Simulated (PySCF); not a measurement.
Work out the structure from these simulated measurements.

Formula: C7H7FO.

| Property | Result |
| --- | --- |
| UV, strongest line | among the 8 lowest singlet transitions: S2 at 5.69 eV (218 nm, f = 0.184) [TDDFT CAM-B3LYP/def2-SVPD] |
| NMR, other nuclei | isotropic shieldings of nuclei other than C and H, by class: 303 (1 O), 400 (1 F) ppm [GIAO PBE0/pcSseg-1] |
| Rotational structure | rotational constants A, B, C: 2.971, 1.167, 0.872 GHz [GFN2-xTB] |
| Dipole | 1.36 D [CAM-B3LYP/def2-SVPD] |
| UV, first state | lowest singlet excitation: 5.50 eV (226 nm, f = 0.118) [TDDFT CAM-B3LYP/def2-SVPD] |
| 1H NMR | chemical shifts (computed TMS as zero) by class: 6.83 (1 H), 5.35 (1 H), 4.35 (1 H), 4.29 (1 H), 4.23 (1 H), 3.48 (1 H), 2.78 (1 H) ppm [GIAO PBE0/pcSseg-1] |
| 13C NMR | chemical shifts (computed TMS as zero) by class: 145.2 (1 C), 129.7 (1 C), 91.0 (1 C), 85.8 (1 C), 84.1 (1 C), 71.6 (1 C), 69.9 (1 C) ppm [GIAO PBE0/pcSseg-1] |

The electronic properties come from PySCF, for the isolated species, density fitting. Levels stand in brackets. One conformer (not necessarily the lowest) at the GFN2-xTB geometry, without solvent, vibrations or thermal averaging. NMR classes are plain means over equivalent atoms (diastereotopic ones count apart unless rotation or inversion swaps them), as if these changed places fast.

Task: Give a SMILES that accounts for the data.

Result: Numbering: `[CH:1]#[C:2][C:3]1=[CH:4][C@@H:5]([F:6])[CH2:7][O:8][CH2:9]1`. Its formula, C7H7FO, gives 4 degrees of unsaturation: 1 ring and 3 π bonds in the structure found. 7 carbons fall into 7 classes; from least to most shielded: alkene CH carbon [C4] (145.2 ppm), fully substituted alkene carbon [C3] (129.7 ppm), terminal alkyne carbon [C1] (91.0 ppm), sp3 C–F carbon [C5] (85.8 ppm), alkyne carbon [C2] (84.1 ppm), ring sp3 carbon bound to oxygen [C9] (71.6 ppm), ring sp3 carbon bound to oxygen [C7] (69.9 ppm). Hydrogen classes from least to most shielded: 1 H on an alkene CH carbon, C4 (6.83 ppm), 1 H on an sp3 C–F carbon, C5 (5.35 ppm), 1 H on an sp3 carbon bound to oxygen, C7 (4.35 ppm), 1 H on an sp3 carbon bound to oxygen, C9 (4.29 ppm), 1 H on an sp3 carbon bound to oxygen, C9 (4.23 ppm), 1 H on an sp3 carbon bound to oxygen, C7 (3.48 ppm), 1 H on a terminal alkyne carbon, C1 (2.78 ppm). The other shieldings belong to: 303 ppm, cyclic ether oxygen [O8]; 400 ppm, alkyl fluorine [F6]. The optimised geometry has point group C1 and is an asymmetric top. Structure: `C1OC[C@@H](C=C1C#C)F`. Computed isomers that give other values at the same levels: `OCc1ccc(F)cc1` (rotational constant A: 4.596 GHz; this holds for the one conformer computed); `FCOc1ccccc1` (rotational constant A: 4.117 GHz; this holds for the one conformer computed); `COc1ccccc1F` (rotational constant A: 2.541 GHz; this holds for the one conformer computed). The assignments are read from this structure; whether some other isomer fits the data as well wasn't checked. The mirror image fits equally.

Cost: 5 timed runs behind this (inputs of 16 atoms) needed 20 to 51 s of wall time each (median 45 s), on one thread of Intel Xeon 6975P-C (where recorded). For example: PBE0/pcSseg-1 NMR shielding, 20 s; TDDFT B3LYP/def2-SVPD, 43 s; TDDFT CAM-B3LYP/def2-SVPD (2 runs), 46 to 51 s each. Each time covers all that its run computed. Some hosts were shared with other jobs.
